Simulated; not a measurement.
Species: the silver ion Ag3+. Configuration: [Kr] 4d8. Method: Dirac Kohn-Sham, LDA (Slater exchange, Perdew-Wang correlation), spin-unpolarised, spherical densities, finite nucleus; open shells fill j = l - 1/2 first; Fermi nuclear charge, rms radius 4.5454 fm; computed with a radial shooting solver on a logarithmic mesh with Libxc functionals.

Unscreened Slater integrals over Kohn-Sham orbitals (eV). Large and small components are both included.

integral          value
F0(4d5/2,4d5/2)  19.605
F2(4d5/2,4d5/2)  9.8175
F4(4d5/2,4d5/2)  6.4379
F0(4d5/2,4d3/2)  19.711
F2(4d5/2,4d3/2)  9.8690
G2(4d5/2,4d3/2)  9.8635
G4(4d5/2,4d3/2)  6.4689
F0(4d5/2,4p3/2)  21.689
F2(4d5/2,4p3/2)  10.776
G1(4d5/2,4p3/2)  13.618
G3(4d5/2,4p3/2)  8.3387
F0(4d5/2,4p1/2)  21.937
G3(4d5/2,4p1/2)  8.2727
F0(4d3/2,4d3/2)  19.820
F2(4d3/2,4d3/2)  9.9231
F0(4d3/2,4p3/2)  21.834
F2(4d3/2,4p3/2)  10.879
G1(4d3/2,4p3/2)  13.776
G3(4d3/2,4p3/2)  8.4395
F0(4d3/2,4p1/2)  22.087
G1(4d3/2,4p1/2)  13.711
F0(4p3/2,4p3/2)  24.581
F2(4p3/2,4p3/2)  12.869
F0(4p3/2,4p1/2)  24.948
G2(4p3/2,4p1/2)  13.020
F0(4p1/2,4p1/2)  25.338

Timing: the run behind this took 0.11 s (wall time) on one thread (processor not recorded).
